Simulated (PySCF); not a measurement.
Precursor series Zr Cl-OCH3. Isolated molecules, 0 K electronic values unless said otherwise. One relaxed conformer stands for each flexible species; it need not be the lowest.

The LUMO from two functionals at the same geometries (r2SCAN-D4/def2-SVP), both in PySCF: PBE-D3(BJ)/def2-TZVP and B3LYP-D3(BJ)/def2-TZVP. B3LYP has the VWN-RPA correlation part, as in Gaussian. 

| species | PBE-D3(BJ)/def2-TZVP (eV) |
|---|---|
| 0 of 4 Cl replaced by OCH3 | -3.52 |
| 1 of 4 Cl replaced by OCH3 | -2.69 |
| 2 of 4 Cl replaced by OCH3 ([Zr(Cl)2(OCH3)2]) | -1.95 |
| 4 of 4 Cl replaced by OCH3 ([Zr(OCH3)4]) | -0.53 |

What does B3LYP-D3(BJ)/def2-TZVP give for each?


- 0 of 4 Cl replaced by OCH3: -2.95
- 1 of 4 Cl replaced by OCH3: -2.12
- 2 of 4 Cl replaced by OCH3 ([Zr(Cl)2(OCH3)2]): -1.37
- 4 of 4 Cl replaced by OCH3 ([Zr(OCH3)4]): -0.11
Over these rows, drawn at random from the members with no instability flagged (it was tested for open shells, ions and some series alone), PBE minus B3LYP-D3(BJ): mean -0.54 eV, from -0.58 eV to -0.42 eV.
